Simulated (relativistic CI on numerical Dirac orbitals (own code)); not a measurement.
**Line list: Electric-dipole lines, Cn⁸⁺**

Computed by Dirac-Coulomb-Breit CI, separate exchange-only KLI orbitals for each configuration, QED by a radiative potential, unscaled Slater integrals (own radial code, finite nucleus).

Configurations in the expansion (outside the closed core [Xe] 4f14 5d10): 5f14 6s2 6p6 6d4, 5f14 6s2 6p6 6d3 7s, 5f14 6s2 6p6 6d3 6f, 5f14 6s2 6p6 6d3 7p, 5f14 6s2 6p6 6d2 7s 7p, 5f14 6s2 6p5 6d5, 5f14 6s2 6p6 6d2 6f 7s, 5f14 6s2 6p6 6d3 6g, 5f14 6s2 6p6 6d3 7d, 5f14 6s2 6p6 6d3 8s, 5f14 6s2 6p6 6d3 8p, 5f14 6s2 6p6 6d3 5g, 5f14 6s2 6p6 6d3 7f, 5f14 6s2 6p6 6d2 5g 7p, 5f13 6s2 6p6 6d5, 5f14 6s2 6p6 6d3 9s, 5f14 6s2 6p5 6d4 7s, 5f14 6s 6p6 6d5, 5f14 6s2 6p6 6d2 6g 7p, 5f14 6s2 6p6 6d2 5g 6f, 5f14 6s2 6p5 6d4 8s, 5f14 6s2 6p6 6d2 7s2, 5f14 6s2 6p6 6d 6f 7s2, 5f14 6s2 6p6 6d 7s2 7p, 5f14 6s2 6p6 6d 6g 7s2, 5f14 6s2 6p6 6d 7s2 7d, 5f14 6s2 6p6 6d2 6f2, 5f14 6s2 6p6 6d 6f2 7s, 5f14 6s2 6p6 6d 6f3, 5f14 6s2 6p6 6d 6f2 7p, 5f14 6s2 6p6 6d 6f2 6g, 5f14 6s2 6p6 6d 6f2 7d, 5f14 6s2 6p6 6d2 7p2, 5f14 6s2 6p6 6d 7s 7p2, 5f14 6s2 6p6 6d 6f 7p2, 5f14 6s2 6p6 6d 7p3, 5f14 6s2 6p6 6d 6g 7p2, 5f14 6s2 6p6 6d 7p2 7d, 5f14 6s2 6p6 6d2 5g 7s, 5f14 6s2 6p6 6d 5g 7s2, 5f14 6s2 6p6 6d 5g 6f 7s, 5f14 6s2 6p6 6d 5g 7s 7p, 5f14 6s2 6p6 6d 5g 6g 7s, 5f14 6s2 6p6 6d 5g 7s 7d. Double excitations out of closed p, d and f shells are left out; levels of such configurations are missing from the list, as are those of other unlisted configurations, and high levels can miss mixing partners. These lack a partner that the ground configuration has and come out too high: 5f14 6s2 6p6 6d3 8s, 5f14 6s2 6p6 6d3 8p, 5f14 6s2 6p6 6d3 5g, 5f14 6s2 6p6 6d3 7f, 5f14 6s2 6p6 6d3 9s.

```tsv
λ vac (nm)	Lower	Upper	A (s⁻¹)	E lower (cm⁻¹)	E upper (cm⁻¹)
24.332	5f14 6s2 6p6 6d4 3F_4 [4]	5f14 6s2 6p6 6d3 6f 3G°_5 [281]	1.73e+10	39960	450947
24.514	5f14 6s2 6p6 6d4 3H_5 [11]	5f14 6s2 6p6 6d3 6f 3H°_6 [376]	2.13e+10	72468	480397
24.539	5f14 6s2 6p6 6d4 3H_6 [12]	5f14 6s2 6p6 6d3 6f 3I°_7 [387]	1.95e+10	76556	484073
24.941	5f14 6s2 6p6 6d4 3H_4 [8]	5f14 6s2 6p6 6d3 6f 5F°_5 [324]	1.95e+10	65188	466138
25.027	5f14 6s2 6p6 6d4 3G_3 [9]	5f14 6s2 6p5 6d5 3F°_4 [325]	2.37e+10	66764	466329
25.272	5f14 6s2 6p6 6d4 5D_2 [3]	5f14 6s2 6p6 6d3 6f 5F°_3 [237]	1.28e+10	37818	433510
25.545	5f14 6s2 6p6 6d4 3H_6 [12]	5f14 6s2 6p6 6d3 6f 3H°_6 [327]	1.26e+10	76556	468019
26.513	5f14 6s2 6p6 6d4 3H_5 [11]	5f14 6s2 6p6 6d3 6f 3K°_6 [278]	1.28e+10	72468	449644
26.625	5f14 6s2 6p6 6d4 5D_1 [2]	5f14 6s2 6p6 6d3 6f 3F°_2 [181]	1.81e+10	25731	401312
26.785	5f14 6s2 6p6 6d4 3H_6 [12]	5f14 6s2 6p6 6d3 6f 3L°_7 [279]	1.51e+10	76556	449901
27.021	5f14 6s2 6p6 6d4 5D_2 [3]	5f14 6s2 6p6 6d3 6f 3F°_3 [195]	1.32e+10	37818	407906
27.576	5f14 6s2 6p6 6d4 3F_4 [4]	5f14 6s2 6p6 6d3 6f 5I°_5 [184]	9.34e+09	39960	402592
33.899	5f14 6s2 6p6 6d4 3G_5 [22]	5f14 6s2 6p6 6d3 7p 3F°_4 [187]	1.70e+10	108691	403686
34.044	5f14 6s2 6p6 6d4 1I_6 [23]	5f14 6s2 6p6 6d3 7p 3G°_5 [188]	1.40e+10	111300	405039
34.461	5f14 6s2 6p6 6d4 3H_4 [8]	5f14 6s2 6p6 6d3 7p 3D°_3 [130]	1.10e+10	65188	355369
34.708	5f14 6s2 6p6 6d4 3H_5 [11]	5f14 6s2 6p6 6d3 7p 3G°_4 [136]	1.83e+10	72468	360590
34.722	5f14 6s2 6p6 6d4 1I_6 [23]	5f14 6s2 6p6 6d3 7p 3H°_6 [177]	1.29e+10	111300	399302
34.757	5f14 6s2 6p6 6d4 3F_4 [17]	5f14 6s2 6p6 6d3 7p 3D°_3 [152]	1.68e+10	94634	382344
34.953	5f14 6s2 6p6 6d4 3H_6 [12]	5f14 6s2 6p6 6d3 7p 3G°_5 [142]	2.32e+10	76556	362655
35.304	5f14 6s2 6p6 6d4 3F_4 [4]	5f14 6s2 6p6 6d3 7p 3G°_3 [111]	1.61e+10	39960	323214
35.573	5f14 6s2 6p6 6d4 3G_4 [15]	5f14 6s2 6p6 6d3 7p 1G°_4 [139]	1.12e+10	79985	361099
43.025	5f14 6s2 6p6 6d4 3H_4 [8]	5f14 6s2 6p6 6d3 7p 3H°_4 [96]	7.02e+09	65188	297613
43.152	5f14 6s2 6p6 6d4 3H_6 [12]	5f14 6s2 6p6 6d3 7p 3G°_5 [103]	5.37e+09	76556	308295
43.706	5f14 6s2 6p6 6d4 3F_4 [4]	5f14 6s2 6p6 6d3 7p 3F°_4 [85]	9.20e+09	39960	268760
43.808	5f14 6s2 6p6 6d4 3H_6 [12]	5f14 6s2 6p6 6d3 7p 3I°_6 [98]	5.03e+09	76556	304824
44.078	5f14 6s2 6p6 6d4 5D_2 [3]	5f14 6s2 6p6 6d3 7p 3F°_3 [83]	4.46e+09	37818	264690
49.743	5f14 6s2 6p6 6d3 7s 5F_4 [38]	5f14 6s2 6p6 6d3 7p 5G°_5 [134]	9.83e+09	157618	358652
49.844	5f14 6s2 6p6 6d3 7s 5F_5 [49]	5f14 6s2 6p6 6d3 7p 5G°_6 [160]	1.21e+10	189615	390241
49.946	5f14 6s2 6p6 6d3 7s 3H_6 [54]	5f14 6s2 6p6 6d3 7p 3I°_7 [183]	1.19e+10	202128	402345
50.299	5f14 6s2 6p6 6d3 7s 3G_5 [40]	5f14 6s2 6p6 6d3 7p 3H°_6 [137]	1.14e+10	162062	360873
```

Terms are leading LS components. Brackets give the number of a level in order of energy, since labels repeat. The list gives strong lines, with weight on those to low levels, without lines whose two gauges differ by over a factor of 2.5, among the lowest 400 of 12437 levels, so that lines to higher ones, which can be the strongest, are missing. Levels whose partners in the same complex of configurations lie outside the list can be far off, and so can their lines. Rates are taken at the computed energies, electric ones in the length gauge.

At this charge configurations can still be misplaced by up to about 7 % of their energy. Terms inside the open d or f shell come out 10 to 20 % too wide with unscaled integrals. Levels and lines within the n = 5 or 6 shells can be off by up to 10 % or somewhat more, and those that change n by about 2 %, since core polarisation is missing.

LS names give the leading component of a level, which can be under half, so a name can repeat, a term be missing and a line seem to break the LS rules.

The calculation behind this took 14 s (wall time) on one thread of Intel Xeon 6975P-C (Granite Rapids). The host was shared with other jobs, which can slow a run.
